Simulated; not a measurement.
Isoelectronic series with 57 electrons, all held in the configuration [Xe] 5d1 6s2, which need not be the ground one along the series. Method: scalar-relativistic Kohn-Sham, PBE, spin-unpolarised, spherical densities, point nucleus; computed with a radial shooting solver on a logarithmic mesh with Libxc functionals. Total energies (hartree) and orbital eigenvalues (eV):

ion    E (hartree)         5d         6s
La      -8493.2854    -3.0904    -3.6796
Tb8+   -11681.3091  -116.3184   -86.9950
Ta16+  -15470.3143  -313.5546  -233.1647
Tl24+  -19902.6068  -586.0056  -437.9205
Ac32+  -25036.9064  -931.8980  -702.7560
Bk40+  -30955.7341  -1350.886  -1031.479
Db48+  -37781.0717  -1843.174  -1430.361

5d drops below 6s between La and Tb8+.

Cost: 7 timed runs behind this took 0.15 to 0.18 s of wall time each (median 0.16 s), on one thread (processor not recorded).
